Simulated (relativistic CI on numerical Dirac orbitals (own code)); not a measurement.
**Level scheme of Cn⁶²⁺**

Computed by Dirac-Coulomb-Breit CI, KLI orbitals optimised for each configuration, model QED (radiative potential, 1s self-energy scaled to tabulated hydrogen-like ionisation energies up to Z = 110 and extrapolated), unscaled Slater integrals (own radial code, finite nucleus).

Configuration list (outside the closed core [Ar] 3d10): 4s2.4p6.4d10.4f4, 4s2.4p6.4d9.4f5, 4s2.4p6.4d10.4f3.5s, 4s2.4p5.4d10.4f5, 4s2.4p6.4d10.4f2.5s2, 4s2.4p6.4d10.4f3.5p, 4s2.4p6.4d9.4f4.5s, 4s.4p6.4d10.4f5, 4s2.4p6.4d10.4f2.5s.5p, 4s2.4p6.4d10.4f3.5d, 4s2.4p6.4d9.4f3.5s2, 4s2.4p6.4d10.4f2.5s.5d, 4s2.4p6.4d10.4f2.5p2, 4s2.4p6.4d10.4f3.5f, 4s2.4p6.4d10.4f3.5g, 4s2.4p6.4d10.4f2.5p.5d, 4p6.4d10.4f6, 4s2.4p6.4d10.4f3.6s, 4s2.4p5.4d10.4f3.5s2, 4s2.4p6.4d10.4f3.6d. Levels of other configurations are missing.

| No. | Configuration | Term | J | E (cm⁻¹) | % | Lifetime (s) | jj configuration (%) |
| --- | --- | --- | --- | --- | --- | --- | --- |
| 41 | 4s2.4p6.4d10.4f4 | 1I | 6 | 785385 | 34 | 2.40e-06 | 4f5/2^2 4f7/2^2 (96) |
| 42 | 4s2.4p6.4d10.4f4 | 1N | 10 | 796453 | 60 | 7.08e-04 | 4f5/2^2 4f7/2^2 (99) |
| 43 | 4s2.4p6.4d10.4f4 | 3H | 4 | 814800 | 40 | 1.25e-06 | 4f5/2^2 4f7/2^2 (99) |
| 44 | 4s2.4p6.4d10.4f4 | 3H | 5 | 819524 | 30 | 1.98e-06 | 4f5/2^2 4f7/2^2 (94) |
| 45 | 4s2.4p6.4d10.4f4 | 3K | 6 | 825185 | 41 | 1.43e-06 | 4f5/2^2 4f7/2^2 (97) |
| 46 | 4s2.4p6.4d10.4f4 | 5D | 2 | 838861 | 54 | 8.33e-07 | 4f5/2^2 4f7/2^2 (96) |
| 47 | 4s2.4p6.4d10.4f4 | 3H | 5 | 841660 | 31 | 1.79e-06 | 4f5/2^2 4f7/2^2 (92) |
| 48 | 4s2.4p6.4d10.4f4 | 3G | 4 | 844442 | 51 | 2.13e-06 | 4f5/2^2 4f7/2^2 (98) |
| 49 | 4s2.4p6.4d10.4f4 | 3F | 3 | 845902 | 45 | 1.44e-06 | 4f5/2^2 4f7/2^2 (95) |
| 50 | 4s2.4p6.4d10.4f4 | 1L | 8 | 850636 | 54 | 7.48e-06 | 4f5/2^2 4f7/2^2 (99) |
| 51 | 4s2.4p6.4d10.4f4 | 3G | 3 | 851890 | 32 | 2.70e-06 | 4f5/2^2 4f7/2^2 (96) |
| 52 | 4s2.4p6.4d10.4f4 | 3K | 7 | 867334 | 54 | 2.49e-06 | 4f5/2^2 4f7/2^2 (99) |
| 53 | 4s2.4p6.4d10.4f4 | 5D | 0 | 868247 | 58 | 5.40e-07 | 4f5/2^2 4f7/2^2 (97) |
| 54 | 4s2.4p6.4d10.4f4 | 3H | 5 | 897829 | 41 | 1.94e-06 | 4f5/2^2 4f7/2^2 (95) |
| 55 | 4s2.4p6.4d10.4f4 | 1I | 6 | 902992 | 49 | 7.79e-06 | 4f5/2^2 4f7/2^2 (97) |
| 56 | 4s2.4p6.4d10.4f4 | 3G | 3 | 905898 | 41 | 1.19e-06 | 4f5/2^2 4f7/2^2 (96) |
| 57 | 4s2.4p6.4d10.4f4 | 3G | 4 | 915120 | 30 | 2.34e-06 | 4f5/2^2 4f7/2^2 (96) |
| 58 | 4s2.4p6.4d10.4f4 | 3P | 2 | 918586 | 33 | 4.02e-06 | 4f5/2^2 4f7/2^2 (95) |
| 59 | 4s2.4p6.4d10.4f4 | 3P | 1 | 937958 | 45 | 1.06e-06 | 4f5/2^2 4f7/2^2 (95) |
| 60 | 4s2.4p6.4d10.4f4 | 3H | 4 | 977832 | 45 | 1.11e-06 | 4f5/2^2 4f7/2^2 (91) |
| 61 | 4s2.4p6.4d10.4f4 | 3F | 2 | 994487 | 53 | 8.20e-07 | 4f5/2^2 4f7/2^2 (92) |
| 62 | 4s2.4p6.4d10.4f4 | 3H | 6 | 1009137 | 66 | 2.11e-06 | 4f5/2^2 4f7/2^2 (92) |
| 63 | 4s2.4p6.4d10.4f4 | 5I | 7 | 1020351 | 45 | 4.47e-07 | 4f5/2 4f7/2^3 (98) |
| 64 | 4s2.4p6.4d10.4f4 | 5I | 8 | 1040721 | 47 | 6.32e-07 | 4f5/2 4f7/2^3 (96) |
| 65 | 4s2.4p6.4d10.4f4 | 1G | 4 | 1048553 | 41 | 4.11e-06 | 4f5/2^2 4f7/2^2 (87) |
| 66 | 4s2.4p6.4d10.4f4 | 3L | 9 | 1087294 | 74 | 1.06e-06 | 4f5/2 4f7/2^3 (100) |
| 67 | 4s2.4p6.4d10.4f4 | 5F | 5 | 1093384 | 26 | 4.85e-07 | 4f5/2 4f7/2^3 (97) |
| 68 | 4s2.4p6.4d10.4f4 | 3G | 4 | 1093475 | 36 | 4.82e-07 | 4f5/2 4f7/2^3 (92) |
| 69 | 4s2.4p6.4d10.4f4 | 3D | 1 | 1098526 | 56 | 5.22e-07 | 4f5/2 4f7/2^3 (99) |
| 70 | 4s2.4p6.4d10.4f4 | 3F | 3 | 1100901 | 39 | 6.05e-07 | 4f5/2 4f7/2^3 (99) |

Energies count from the lowest computed level; lifetimes are radiative, by E1, M1, E2, M2 decay to levels of this space only. Filled j subshells are mostly left out of the jj labels.

The mean weight of the leading LS term, summed over parents, in these 30 levels is 45 %, and that of the leading jj configuration (from the same eigenvectors) 96 %, so jj coupling describes them better and the LS labels are nominal.

At this charge energies of transitions that change n are usually good to better than 1 %, and those within a shell (Δn = 0) to a few per cent.

LS names give the leading component of a level, which can be under half, so a name can repeat, a term be missing and a line seem to break the LS rules.

The run behind this took 18 s on one thread (processor not recorded).
